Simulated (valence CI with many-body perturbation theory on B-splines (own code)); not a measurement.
Cm25+: what the settings do

Calculated by relativistic CI+MBPT: three valence electrons over a frozen Dirac-Fock core [Xe] 4f14, a basis of 6 s, 6 p, 5 d, 5 f, 1 g functions for each j, with the one-electron correlation potential Σ1 (screened to all orders), the two-electron term Σ2, the three-electron term Σ3, Breit, model QED; selected single and double excitations, second order for the rest, scaled by the run's own slope (own B-spline code, finite nucleus).

No measured spectrum was set against this ion. As an estimate, terms of the open shell hold to 2 to 4 % of their energy, and close levels can change places. Only levels of the ground parity were solved; by the run's estimate the other parity begins above the list, which can be wrong where configurations are misplaced.

The reference run has the lowest level (5d3/2^3) J=3/2 and an ionisation energy of 690.498 eV. Its largest variational space holds 2346 state functions.

Levels are named by their leading jj configuration (3d3/2^4 stands for four electrons in 3d with j = 3/2), which in mixed levels can hold well under half, so a name can repeat and another be missing. Letters in brackets count levels of one name in rising energy.

Changed runs:
A. scale of Σ2 1 → 0
B. Breit term on → off; QED terms on → off
C. size limit of the variational space 10000 → 1500; second order for the rest on → off
D. start configuration 5d3 → 5s3 (bad on purpose)

Excitation energies of the reference run in cm⁻¹, and shifts in cm⁻¹:

```tsv
Level	Reference	A	B	C
(5d3/2^2 5d5/2) J=5/2 [a]	99314	-329	+1506	+2.6
(5d3/2^2 5d5/2) J=3/2	110517	+17	+1433	+0.9
(5d3/2^2 5d5/2) J=7/2	119409	+793	+1653	+2.8
(5d3/2^2 5d5/2) J=9/2	120618	+1534	+1682	-2.4
(5d3/2^2 5d5/2) J=1/2	120744	+190	+1475	-2.8
(5d3/2^2 5d5/2) J=5/2 [b]	162861	+980	+1559	+8.6
(5d3/2 5d5/2^2) J=7/2 [a]	216856	-576	+3001	-0.1
(5d3/2 5d5/2^2) J=9/2	226179	+249	+3150	-2.7
(5d3/2 5d5/2^2) J=3/2 [a]	234107	-1141	+2917	+0.5
(5d3/2 5d5/2^2) J=1/2	239576	-965	+2954	-2.6
(5d3/2 5d5/2^2) J=5/2 [a]	242328	+561	+2892	+6.7
(5d3/2 5d5/2^2) J=11/2	244986	+1863	+3237	-2.5
Ionisation energy (eV)	690.498	-1.135	+0.408	-0.00045
```

Run D: It gave no result: a shell was given more electrons than it holds. The program said: "a valence shell holds more than 4l+2 electrons".

Timing: 3 of the runs behind this took 52 to 60 s of wall time each, on one thread of Intel Xeon Platinum 8375C (Ice Lake). The hosts were shared with other jobs.
